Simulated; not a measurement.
Results of a calculation; reference values are marked as such.
Species: the fermium ion Fm67+. Configuration: [Ar] 3d10 4s2 4p3. Code: a radial shooting solver on a logarithmic mesh with Libxc functionals. Model: non-relativistic Kohn-Sham, LDA (Slater exchange, Perdew-Wang correlation), spin-unpolarised, spherical densities, point nucleus; relativity is left out, which matters for an element this heavy. Some entries of the table are withheld. Estimate them.

orbital,occ.,eigenvalue (eV),<r^2> (bohr^2),<r> (bohr)
1s,2,-123647.7,0.0003053,0.01512
2s,2,-25260.69,0.004636,0.06294
2p,6,(1),(2),0.05301
3s,2,-9410.638,0.02644,0.1525
3p,6,-9124.758,0.02391,0.1440
3d,10,-8603.909,0.01780,0.1241
4s,2,-4810.274,0.09428,0.2898
4p,3,-4679.241,0.09119,(3)
4d,0,(4),0.08277,(5)
5s,0,(6),0.2492,0.4721

Answer. 
(1) 2p eigenvalue (eV): -24656.67
(2) 2p <r^2> (bohr^2): 0.003394
(3) 4p <r> (bohr): 0.2840
(4) 4d eigenvalue (eV): -4450.742
(5) 4d <r> (bohr): 0.2692
(6) 5s eigenvalue (eV): -2918.005

Cost: the run behind this needed 0.08 s (wall time) on one thread (processor not recorded).
